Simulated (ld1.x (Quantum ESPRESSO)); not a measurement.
## An all-electron radial function and its pseudo partner (lawrencium (Lr))

Columns: radius, all-electron u(r) and pseudo u(r) of the 6d shell (level -15.52 eV) of lawrencium in the configuration [Xe] 4f14 5d10 5f14 6s2 6p6 6d0 7s1 7p0; Wu–Cohen, scalar-relativistic, PAW scheme, ld1.x (Quantum ESPRESSO) 7.5.

| r (bohr) | all-electron | pseudo |
| --- | --- | --- |
| 0.182 | -0.1501 | -0.0010 |
| 0.365 | 0.0483 | -0.0082 |
| 0.548 | 0.3014 | -0.0268 |
| 0.730 | 0.1751 | -0.0599 |
| 0.912 | -0.0825 | -0.1086 |
| 1.095 | -0.3211 | -0.1720 |
| 1.277 | -0.4963 | -0.2455 |
| 1.460 | -0.6109 | -0.3245 |
| 1.642 | -0.6757 | -0.4015 |
| 1.825 | -0.7039 | -0.4708 |
| 2.007 | -0.7053 | -0.5259 |
| 2.190 | -0.6881 | -0.5634 |
| 2.372 | -0.6586 | -0.5810 |
| 2.555 | -0.6211 | -0.5793 |
| 2.738 | -0.5790 | -0.5605 |
| 2.920 | -0.5350 | -0.5292 |
| 3.102 | -0.4905 | -0.4898 |
| 3.285 | -0.4465 | -0.4468 |
| 3.468 | -0.4040 | -0.4041 |
| 3.650 | -0.3639 | -0.3639 |
| 3.832 | -0.3264 | -0.3264 |
| 4.015 | -0.2915 | -0.2915 |
| 4.198 | -0.2596 | -0.2596 |
| 4.380 | -0.2306 | -0.2306 |
| 4.562 | -0.2043 | -0.2043 |
| 4.745 | -0.1805 | -0.1805 |

(1) How many radial nodes do the two functions have?

(2) At about which radius was the pseudo-wave matched?

(3) Where does each function peak?

(4) Is the pseudo-wave norm-conserving?

## Answers

(1) The all-electron 6d function has n − l − 1 = 3 (the table is too coarse to show those close to the nucleus); the pseudo-wave has 0, since the states of the same l below it are removed with the core.

(2) 3.65 bohr. The columns agree to 0.0005 from 3.29 bohr on; several derivatives are matched, so the curves merge somewhat inside the radius.

(3) Outermost all-electron maximum near 2.01 bohr, pseudo maximum near 2.37 bohr (to the table’s step).

(4) No, it belongs to a PAW set: the norm inside the radius is not constrained, and the difference is carried by the augmentation charge.

The run behind this took 1.4 s (wall time) on one thread (processor not recorded).
